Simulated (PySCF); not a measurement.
H3F2InS (SMILES S.[F][InH][F]), singlet, at a GFN2-xTB geometry (such geometries of metal compounds can be far from the true shape) (all electrons, no relativity); CASSCF(2,2)/STO-3G in PySCF.

Input for PySCF:
```python
from pyscf import gto, scf, mcscf
import numpy

mol = gto.Mole()
mol.atom = '''
    In    0.155728   -0.530940   -0.304319
    H    -0.002521   -2.162167   -0.560124
    F     1.798747    0.173822    0.539376
    F    -0.535119    0.743340   -1.648552
    S    -1.115450    1.037241    1.459845
    H     0.114644    1.495232    1.696606
    H    -1.268240    1.832688    0.400195
'''
mol.basis = 'sto-3g'
mol.charge = 0
mol.spin = 0
mol.verbose = 4
mol.build()

mf = scf.RHF(mol)
mf.kernel()
mc = mcscf.CASSCF(mf, 2, 2)
mc.fix_spin_(ss=0.0)
mc = mc.newton()
mc.kernel()
occ = numpy.linalg.eigvalsh(mc.fcisolver.make_rdm1(mc.ci, mc.ncas, mc.nelecas))[::-1]
ss = mc.fcisolver.spin_square(mc.ci, mc.ncas, mc.nelecas)[0]
print('natural occupations', occ.round(4), ' <S^2>', round(ss, 4))
```

Problem. What does PySCF print? Leave out banner, timings and long lists.

Solution. 
```
PySCF version 2.14.0

[INPUT] verbose = 4
[INPUT] num. atoms = 7
[INPUT] num. electrons = 86
[INPUT] charge = 0
[INPUT] spin (= nelec alpha-beta = 2S) = 0
[INPUT] symmetry False subgroup None
[INPUT] Mole.unit = angstrom
[INPUT] Symbol           X                Y                Z      unit          X                Y                Z       unit  Magmom
[...]
nuclear repulsion = 510.904453674801
number of shells = 25
number of NR pGTOs = 147
number of NR cGTOs = 49
basis = sto-3g
ecp = {}

******** <class 'pyscf.scf.hf.RHF'> ********
method = RHF
initial guess = minao
damping factor = 0
level_shift factor = 0
DIIS = <class 'pyscf.scf.diis.CDIIS'>
diis_start_cycle = 1
diis_space = 8
diis_damp = 0
SCF conv_tol = 1e-09
SCF conv_tol_grad = None
SCF max_cycles = 50
direct_scf = True
direct_scf_tol = 1e-13
Set gradient conv threshold to 3.16228e-05
Initial guess from minao.
init E= -6257.6959998188
[...]
cycle= 1 E= -6273.6620206452  delta_E=  -16  |g|= 0.549  |ddm|=  2.9
[...]
cycle= 2 E= -6273.85198021195  delta_E= -0.19  |g|= 0.135  |ddm|= 1.39
[...]
cycle= 3 E= -6273.86351661028  delta_E= -0.0115  |g|= 0.0386  |ddm|= 0.303
[...]
cycle= 4 E= -6273.86493464379  delta_E= -0.00142  |g|= 0.01  |ddm|= 0.124
[...]
cycle= 5 E= -6273.86504753965  delta_E= -0.000113  |g|= 0.00199  |ddm|= 0.0395
[...]
cycle= 6 E= -6273.86505228245  delta_E= -4.74e-06  |g|= 0.000327  |ddm|= 0.0082
[...]
cycle= 7 E= -6273.86505239499  delta_E= -1.13e-07  |g|= 7.77e-05  |ddm|= 0.00117
[...]
cycle= 8 E= -6273.86505240162  delta_E= -6.63e-09  |g|= 2.31e-05  |ddm|= 0.00028
[...]
cycle= 9 E= -6273.86505240229  delta_E= -6.68e-10  |g|= 6.14e-06  |ddm|= 9.51e-05
[...]
Extra cycle  E= -6273.86505240226  delta_E= 2.27e-11  |g|= 3.23e-06  |ddm|= 1.62e-05
converged SCF energy = -6273.86505240226

******** <class 'pyscf.mcscf.newton_casscf.CASSCF'> ********
CAS (1e+1e, 2o), ncore = 42, nvir = 5
max_cycle_macro = 50
max_cycle_micro = 10
conv_tol = 1e-07
conv_tol_grad = None
orbital rotation max_stepsize = 0.03
augmented hessian ah_max_cycle = 30
augmented hessian ah_conv_tol = 1e-12
augmented hessian ah_linear dependence = 1e-14
augmented hessian ah_level shift = 1e-08
augmented hessian ah_start_tol = 500
augmented hessian ah_start_cycle = 3
augmented hessian ah_grad_trust_region = 3
kf_trust_region = 3
kf_interval = 5
natorb = False
canonicalization = True
internal_rotation = False
******** <class 'pyscf.fci.addons.SpinPenaltyFCISolver'> ********
max. cycles = 50
conv_tol = 1e-08
[...]
CASCI E = -6273.86517956955  dE = -6273.8652  S^2 = 0.0000000
[...]
macro 30 (5 JK  1 micro), CASSCF E = -6273.8799318028  dE = 4.547e-12  |grad|=0.00473  S^2 = 0.0000000
macro 31 (5 JK  1 micro), CASSCF E = -6273.8799318028  dE = -1.819e-12  |grad|=0.00473  S^2 = 0.0000000
macro 32 (5 JK  1 micro), CASSCF E = -6273.8799318028  dE = 9.095e-13  |grad|=0.00473  S^2 = 0.0000000
macro 33 (5 JK  1 micro), CASSCF E = -6273.8799318028  dE = 0  |grad|=0.00473  S^2 = 0.0000000
macro 34 (5 JK  1 micro), CASSCF E = -6273.8799318028  dE = 9.095e-13  |grad|=0.00473  S^2 = 0.0000000
macro 35 (5 JK  1 micro), CASSCF E = -6273.8799318028  dE = -9.095e-13  |grad|=0.00473  S^2 = 0.0000000
macro 36 (5 JK  1 micro), CASSCF E = -6273.8799318028  dE = 0  |grad|=0.00473  S^2 = 0.0000000
macro 37 (5 JK  1 micro), CASSCF E = -6273.8799318028  dE = -9.095e-13  |grad|=0.00473  S^2 = 0.0000000
macro 38 (5 JK  1 micro), CASSCF E = -6273.8799318028  dE = -1.819e-12  |grad|=0.00473  S^2 = 0.0000000
macro 39 (5 JK  1 micro), CASSCF E = -6273.8799318028  dE = -9.095e-13  |grad|=0.00473  S^2 = 0.0000000
macro 40 (5 JK  1 micro), CASSCF E = -6273.8799318028  dE = 1.819e-12  |grad|=0.00473  S^2 = 0.0000000
macro 41 (5 JK  1 micro), CASSCF E = -6273.8799318028  dE = 0  |grad|=0.00473  S^2 = 0.0000000
macro 42 (5 JK  1 micro), CASSCF E = -6273.8799318028  dE = 2.728e-12  |grad|=0.00473  S^2 = 0.0000000
macro 43 (5 JK  1 micro), CASSCF E = -6273.8799318028  dE = -9.095e-13  |grad|=0.00473  S^2 = 0.0000000
macro 44 (5 JK  1 micro), CASSCF E = -6273.8799318028  dE = 9.095e-13  |grad|=0.00473  S^2 = 0.0000000
macro 45 (5 JK  1 micro), CASSCF E = -6273.8799318028  dE = -3.638e-12  |grad|=0.00473  S^2 = 0.0000000
macro 46 (5 JK  1 micro), CASSCF E = -6273.8799318028  dE = 0  |grad|=0.00473  S^2 = 0.0000000
macro 47 (5 JK  1 micro), CASSCF E = -6273.8799318028  dE = 9.095e-13  |grad|=0.00473  S^2 = 0.0000000
macro 48 (5 JK  1 micro), CASSCF E = -6273.8799318028  dE = 2.728e-12  |grad|=0.00473  S^2 = 0.0000000
macro 49 (5 JK  1 micro), CASSCF E = -6273.8799318028  dE = -9.095e-13  |grad|=0.00473  S^2 = 0.0000000
macro 50 (5 JK  1 micro), CASSCF E = -6273.8799318028  dE = -1.819e-12  |grad|=0.00473  S^2 = 0.0000000
newton CASSCF not converged, 50 macro (100 KF 192 Hx) steps
CASSCF canonicalization
Density matrix diagonal elements [1.9729351 0.0270649]
CASSCF energy = -6273.87993180280
CASCI E = -6273.87993180280  E(CI) = -1.29838669448964  S^2 = 0.0000000
natural occupations [1.9731 0.0269]  <S^2> 0.0
```

Convergence was not reached.
